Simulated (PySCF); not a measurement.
B(H)3(AsH3) (AsBH6), SMILES B.[AsH3] (of its parts, which are bonded in the computed structure), neutral, multiplicity 1. Atoms are numbered in the order given.

```xyz
8

B      0.0000     0.0000     1.7077
H      0.0000     1.1778     1.9719
H     -1.0200    -0.5889     1.9719
H      1.0200    -0.5889     1.9719
As     0.0000     0.0000    -0.3410
H     -1.1437     0.6603    -1.0668
H      0.0000    -1.3206    -1.0668
H      1.1437     0.6603    -1.0668
```
Charge 0, spin multiplicity 1.

Coordinates come from a PBE0-D3(BJ)/def2-TZVP optimisation.

Vertical ionisation energy (IE) and electron affinity (EA) in eV. Rows of orbital energies are one-electron estimates. Where ΔSCF, EOM or ADC give a negative EA the extra electron is unbound and the value depends on the basis.

```csv
level,IE,EA
"−ε(HOMO), −ε(LUMO), PBE0/def2-TZVPD (PySCF)",8.64,0.36
ADC(2)/aug-cc-pVDZ (PySCF),10.79,-0.41
```

Problem. Beyond the first one, list the lowest photoelectron lines from ADC(2)/aug-cc-pVDZ in PySCF with their pole strengths (two spins summed). (An estimate is asked for; the answer gives what the named calculation found.)

Solution. 10.94 eV (1.81), 10.94 eV (1.81), 14.28 eV (1.84), 14.28 eV (1.84), 16.84 eV (1.75).
